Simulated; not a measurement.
BeMe(NMe2) (C₃H₉BeN). Total charge 0; triplet. Geometry PBE-D4/def2-SVP, that of the neutral singlet; atoms count from 1.

```tsv
atom	x (Å)	y (Å)	z (Å)
Be1	0.4724	0.8035	0.2325
C2	1.3141	2.1991	0.6540
H3	0.9591	3.1064	0.1186
H4	2.4027	2.1084	0.4407
H5	1.2354	2.4196	1.7420
N6	-0.2807	-0.4617	-0.1412
C7	0.1162	-1.3387	-1.2261
C8	-1.4716	-0.9190	0.5491
H9	0.3377	-2.3750	-0.8698
H10	1.0299	-0.9621	-1.7321
H11	-0.6802	-1.4310	-2.0054
H12	-1.7476	-0.2278	1.3731
H13	-2.3536	-0.9887	-0.1345
H14	-1.3338	-1.9331	0.9991
```

At PBE0-D4/def2-TZVP a singlet of charge 0 lies 4.96 eV below the triplet at the same geometry.

Q: Estimate the Mulliken populations from the PBE0/def2-TZVP orbitals of the program.

A: 
```json
{"atom": "Be1", "charge (e)": "-0.51", "spin (α − β)": "0.87"}
{"atom": "C2", "charge (e)": "-0.55", "spin (α − β)": "0.12"}
{"atom": "H3", "charge (e)": "0.14", "spin (α − β)": "0.00"}
{"atom": "H4", "charge (e)": "0.12", "spin (α − β)": "0.02"}
{"atom": "H5", "charge (e)": "0.17", "spin (α − β)": "-0.02"}
{"atom": "N6", "charge (e)": "0.25", "spin (α − β)": "0.84"}
{"atom": "C7", "charge (e)": "-0.32", "spin (α − β)": "-0.09"}
{"atom": "C8", "charge (e)": "-0.11", "spin (α − β)": "-0.29"}
{"atom": "H9", "charge (e)": "0.17", "spin (α − β)": "0.08"}
{"atom": "H10", "charge (e)": "0.15", "spin (α − β)": "0.03"}
{"atom": "H11", "charge (e)": "0.17", "spin (α − β)": "0.08"}
{"atom": "H12", "charge (e)": "0.12", "spin (α − β)": "0.09"}
{"atom": "H13", "charge (e)": "0.11", "spin (α − β)": "0.14"}
{"atom": "H14", "charge (e)": "0.11", "spin (α − β)": "0.14"}
```
Mulliken values depend strongly on the basis.

Q: Where does the spin sit?

A: Summed by element: Be 0.87, C -0.27, H 0.56, N 0.84, of 2 unpaired in all. Largest on single atoms: Be1 0.87, N6 0.84, C8 -0.29.

Q: And the Mayer bond orders between heavy atoms (over 0.3)?

A: Be1–C2 1.29 (1.68 Å); Be1–N6 0.97 (1.52 Å); N6–C7 0.99 (1.45 Å); N6–C8 1.01 (1.45 Å).
